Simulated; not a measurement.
Task: Charge is removed step by step from the 1s level of neutral caesium, starting from [Xe] 6s1. Level of theory: scalar-relativistic Kohn-Sham, LDA (Slater exchange, Perdew-Wang correlation), spin-unpolarised, spherical densities, finite nucleus; Fermi nuclear charge, rms radius 4.8041 fm (a radial shooting solver on a logarithmic mesh with Libxc functionals). At the starting occupation the eigenvalue is -35758 eV. Estimate the energy to remove one whole electron from this level, the eigenvalue at the end, and how far E(n) bends from a straight line.

Result: Delta-SCF 36114 eV; final eigenvalue -36511 eV; the deviation from the straight line is -94.138 eV at 0.5 electron removed, the largest on the grid computed. Slater's transition state (half an electron removed) gives 36137 eV. Integrating minus the eigenvalue over the occupation (Janak's theorem) gives 36136 eV. In this scalar-relativistic scheme the density is built from large components alone, so the theorem holds only approximately. The mean slope of the eigenvalue, de/dn, is 753 eV per electron.

Cost: 5 timed runs behind this needed 0.12 to 0.13 s of wall time each (median 0.13 s), on one thread (processor not recorded).
